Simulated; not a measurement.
He+, configuration 2s1 (not the ground configuration). Calculated with a radial shooting solver on a logarithmic mesh with Libxc functionals: scalar-relativistic Kohn-Sham, LDA (Slater exchange, Perdew-Wang correlation), spin-polarised, spherical densities, finite nucleus; open shells are filled with parallel spins first; Gaussian nuclear charge, rms radius 1.6755 fm.

Normalised radial functions P(r) = r R(r), r in bohr:

```
   r/bohr * 2s up (the largest magnitude, 0.624, reaches the edge; | marks zero)
  0.05355                             |   *
  0.05895                             |    *
  0.06489                             |    *
  0.07142                             |    *
  0.07799                             |     *
  0.08585                             |     *
   0.0945                             |      *
    0.104                             |      *
   0.1145                             |       *
    0.126                             |       *
   0.1387                             |        *
   0.1527                             |         *
   0.1668                             |         *
   0.1836                             |          *
   0.2021                             |          *
   0.2224                             |           *
   0.2448                             |           *
   0.2695                             |            *
   0.2967                             |            *
   0.3266                             |            *
   0.3566                             |             *
   0.3925                             |             *
   0.4321                             |            *
   0.4756                             |            *
   0.5236                             |           *
   0.5763                             |          *
   0.6344                             |         *
   0.6983                             |       *
   0.7625                             |      *
   0.8394                             |   *
   0.9239                             | *
    1.017                            *|
    1.119                         *   |
    1.232                     *       |
    1.356                  *          |
    1.493              *              |
     1.63           *                 |
    1.795        *                    |
    1.976     *                       |
    2.175    *                        |
    2.394  *                          |
    2.635  *                          |
      2.9   *                         |
    3.193    *                        |
    3.486      *                      |
    3.838         *                   |
    4.224            *                |
     4.65               *             |
    5.119                  *          |
    5.634                     *       |
    6.202                        *    |
    6.827                         *   |
    7.455                           * |
    8.206                            *|
    9.033                            *|
    9.943                             *
```

2s up: eigenvalue -10.890 eV, 1 radial node at r = 0.976 bohr, <r> = 2.97 bohr, 90 % of the charge inside 4.50 bohr.

Time and hardware: the run behind this needed 0.02 s on one thread (processor not recorded).
